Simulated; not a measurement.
Li III, configuration 1s0.5 2s0.5 (fractional occupations, a model configuration).

Method: non-relativistic Kohn-Sham, LDA (Slater exchange, Perdew-Wang correlation), spin-polarised, spherical densities, point nucleus; open shells are filled with parallel spins first; computed with a radial shooting solver on a logarithmic mesh with Libxc functionals.

Energy parts (eV):
| part | energy |
|---|---|
| total | -76.717 |
| kinetic | 76.313 |
| electron-nucleus | -152.786 |
| Hartree | 11.988 |
| exchange-correlation | -12.233 |

Orbitals (lengths in bohr, moments of r in powers of bohr):
orbital  occ.  eigenvalue (eV)   <r^2>   <r^4>     <r>
1s up     0.5        -113.5622  0.3253  0.2685  0.4932
2s up     0.5         -23.7818   5.152   43.44   2.104
2p up       0         -22.5311   4.000   29.93   1.824
3s up       0          -8.7218   27.42    1100   4.907
3d up       0          -8.3858   17.17   486.6   3.865

The highest occupied level is 2s up at -23.782 eV. The electron density at the nucleus is 4.93 e/bohr^3. The density falls to 0.001 e/bohr^3 at r = 2.97 bohr.

Run time: the calculation behind this took 0.03 s on one thread (processor not recorded).
